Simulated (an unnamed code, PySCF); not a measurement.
Reaction 2 R1 → P1, each structure at its B3LYP-D3(BJ)/def2-TZVP stationary point, reached from a drawn start (curvature not checked).
P1, H4S2 (SMILES S.S) (charge 0, multiplicity 1, Z-matrix in Å and degrees):
```
S
H 1 1.3429
H 1 1.3429 2 92.66
H 1 2.7138 2 87.96 3 -90.23
S 4 1.3475 1 171.48 2 29.96
H 5 1.3423 4 92.74 1 -155.86
```
R1: H2S (SMILES S), charge 0, multiplicity 1.

P less R. No zero-point or thermal terms. One arrangement of each flexible species, with no search for the lowest. No counterpoise correction.

Run with the unnamed code with Gaussian orbitals; PySCF for the D3/D4 terms. All values are computed, each at the level named.

```tsv
level	reaction energy (meV)
HF/aug-cc-pV(T+d)Z	14.0
PBE-D4/def2-TZVPPD	-107.7
B97M-V/def2-TZVPPD	-76.8
B3LYP-D3(BJ)/def2-TZVPPD	-89.7
B3LYP-D4/def2-TZVPPD	-83.4
PBE0-D4/def2-TZVPPD	-94.3
BHLYP-D3(BJ)/def2-TZVPPD	-78.8
BHLYP-D4/def2-TZVPPD	[?]
wB97X-V/def2-TZVPPD	[?]
```

Task: What belongs in the gaps?

Result: 
- BHLYP-D4/def2-TZVPPD, reaction energy (meV): -77.2
- wB97X-V/def2-TZVPPD, reaction energy (meV): -70.0
